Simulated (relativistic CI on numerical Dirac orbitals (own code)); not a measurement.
Level scheme of Ds⁸⁷⁺

These numbers are calculated, not measured: Dirac-Coulomb-Breit CI, orbitals from a KLI potential per configuration, QED by a radiative potential, unscaled Slater integrals (own radial code, finite nucleus).

CI space (outside the closed core [Ne]): 3s2.3p6.3d5, 3s2.3p5.3d6, 3s2.3p4.3d7, 3s.3p6.3d6, 3p6.3d7, 3s.3p5.3d7, 3s2.3p6.3d4.4s, 3s2.3p6.3d4.4p, 3s2.3p4.3d6.4s, 3s2.3p5.3d5.4s, 3s2.3p6.3d4.4f, 3s2.3p6.3d3.4s2, 3s2.3p6.3d4.5s, 3p6.3d6.4s, 3p6.3d5.4s2. Levels of other configurations are missing.

The lowest level is 3s2.3p6.3d5 2D_5/2, with 29 % of that term; Hund's rules for 3s2.3p6.3d5 give 6S with J = 5/2, of which the calculation keeps J, while another term leads.

```tsv
No.	Configuration	Term	J	E (Ry)	%	Next component (%)	Landé g	jj configuration (%)
1	3s2.3p6.3d5	2D	5/2	0.000	29	21 2F	1.189	3d5/2 (100)
2	3s2.3p6.3d5	4P	5/2	32.076	27	26 6S	1.283	3d3/2^3 3d5/2^2 (100)
3	3s2.3p6.3d5	2H	11/2	33.139	49	26 4G	1.066	3d3/2^3 3d5/2^2 (100)
4	3s2.3p6.3d5	4G	7/2	33.255	28	28 2F	1.144	3d3/2^3 3d5/2^2 (100)
5	3s2.3p6.3d5	4D	3/2	33.689	36	24 4P	1.070	3d3/2^3 3d5/2^2 (100)
6	3s2.3p6.3d5	2G	9/2	34.083	39	23 4F	1.105	3d3/2^3 3d5/2^2 (100)
7	3s2.3p6.3d5	2D	5/2	34.721	44	22 2F	1.100	3d3/2^3 3d5/2^2 (100)
8	3s2.3p6.3d5	2G	7/2	35.196	39	38 2F	1.037	3d3/2^3 3d5/2^2 (100)
9	3s2.3p6.3d5	2S	1/2	35.613	39	28 4P	1.641	3d3/2^3 3d5/2^2 (99)
10	3s2.3p6.3d5	2D	3/2	37.869	69	13 4F	0.801	3d3/2^3 3d5/2^2 (99)
11	3s2.3p6.3d5	6S	5/2	65.266	41	26 4G	1.325	3d3/2^2 3d5/2^3 (99)
12	3s2.3p6.3d5	4G	11/2	66.058	52	48 2I	1.075	3d3/2^2 3d5/2^3 (100)
13	3s2.3p6.3d5	4D	7/2	66.292	53	43 4G	1.192	3d3/2^2 3d5/2^3 (100)
14	3s2.3p6.3d5	4G	9/2	66.405	66	33 2G	1.122	3d3/2^2 3d5/2^3 (100)
15	3s2.3p6.3d5	2I	13/2	66.436	100		1.047	3d3/2^2 3d5/2^3 (100)
16	3s2.3p6.3d5	4D	1/2	67.430	80	20 2S	0.370	3d3/2^2 3d5/2^3 (100)
17	3s2.3p6.3d5	2F	5/2	67.480	43	34 4D	1.007	3d3/2^2 3d5/2^3 (100)
18	3s2.3p6.3d5	4P	3/2	67.491	54	36 4F	1.134	3d3/2^2 3d5/2^3 (100)
19	3s2.3p6.3d5	2H	9/2	67.994	54	46 4F	1.073	3d3/2^2 3d5/2^3 (100)
20	3s2.3p6.3d5	2G	7/2	68.265	61	35 2F	0.959	3d3/2^2 3d5/2^3 (100)
21	3s2.3p6.3d5	2D	3/2	68.622	80	19 4D	0.848	3d3/2^2 3d5/2^3 (99)
22	3s2.3p6.3d5	4F	5/2	68.811	66	27 2D	1.033	3d3/2^2 3d5/2^3 (100)
23	3s2.3p6.3d5	2G	7/2	69.438	50	30 2F	1.005	3d3/2^2 3d5/2^3 (100)
24	3s2.3p6.3d5	4P	1/2	69.610	53	46 2P	1.711	3d3/2^2 3d5/2^3 (99)
25	3s2.3p6.3d5	2G	9/2	70.559	82	10 4F	1.090	3d3/2^2 3d5/2^3 (100)
26	3s2.3p5.3d6	4G°	11/2	71.880	44	23 6F°	1.223	3p3/2^3 3d5/2^2 (100)
27	3s2.3p6.3d5	2P	3/2	72.664	74	23 2D	1.156	3d3/2^2 3d5/2^3 (100)
28	3s2.3p5.3d6	2D°	5/2	73.028	32	22 4P°	1.204	3p3/2^3 3d5/2^2 (100)
29	3s2.3p5.3d6	4F°	9/2	73.175	39	27 2G°	1.207	3p3/2^3 3d5/2^2 (100)
30	3s2.3p6.3d5	2D	5/2	73.273	84	9 2F	1.155	3d3/2^2 3d5/2^3 (100)
31	3s2.3p5.3d6	4D°	7/2	73.717	36	27 2F°	1.237	3p3/2^3 3d5/2^2 (100)
32	3s2.3p5.3d6	2P°	1/2	74.605	44	21 4D°	1.069	3p3/2^3 3d5/2^2 (100)
33	3s2.3p5.3d6	2F°	7/2	76.254	30	30 4D°	1.180	3p3/2^3 3d5/2^2 (100)
34	3s2.3p5.3d6	2P°	3/2	77.367	37	18 4D°	1.280	3p3/2^3 3d5/2^2 (99)
35	3s2.3p5.3d6	2D°	5/2	78.785	29	22 2F°	1.162	3p3/2^3 3d5/2^2 (99)
36	3s2.3p5.3d6	2P°	3/2	78.917	28	24 2D°	1.279	3p3/2^3 3d5/2^2 (100)
37	3s2.3p6.3d5	4P	5/2	99.835	31	24 2F	1.255	3d3/2 3d5/2^4 (100)
38	3s2.3p6.3d5	2H	11/2	100.820	51	26 2I	1.057	3d3/2 3d5/2^4 (100)
39	3s2.3p6.3d5	2F	7/2	100.927	28	25 4G	1.150	3d3/2 3d5/2^4 (100)
40	3s2.3p6.3d5	4D	3/2	101.407	34	25 2D	1.026	3d3/2 3d5/2^4 (100)
41	3s2.3p6.3d5	2G	9/2	101.816	45	21 4F	1.100	3d3/2 3d5/2^4 (100)
42	3s2.3p6.3d5	2D	5/2	102.478	51	23 2F	1.094	3d3/2 3d5/2^4 (100)
43	3s2.3p6.3d5	2G	7/2	102.932	43	37 2F	1.021	3d3/2 3d5/2^4 (100)
44	3s2.3p6.3d5	2S	1/2	103.635	40	32 2P	1.502	3d3/2 3d5/2^4 (99)
45	3s2.3p5.3d6	6F°	11/2	104.611	46	20 2H°	1.216	3p3/2^3 3d3/2^3 3d5/2^3 (99)
```

Energies count from the lowest computed level; ° marks odd parity. Filled j subshells are mostly left out of the jj labels.

The mean weight of the leading LS term, summed over parents, in these 45 levels is 48 %, and that of the leading jj configuration (from the same eigenvectors) 100 %, so jj coupling describes them better and the LS labels are nominal.

At this charge energies of transitions that change n are usually good to better than 1 %, and those within a shell (Δn = 0) to a few per cent.

LS names give the leading component of a level, which can be under half, so a name can repeat, a term be missing and a line seem to break the LS rules.

Run time: the calculation behind this took 1.8 s (wall time) on one thread (processor not recorded).
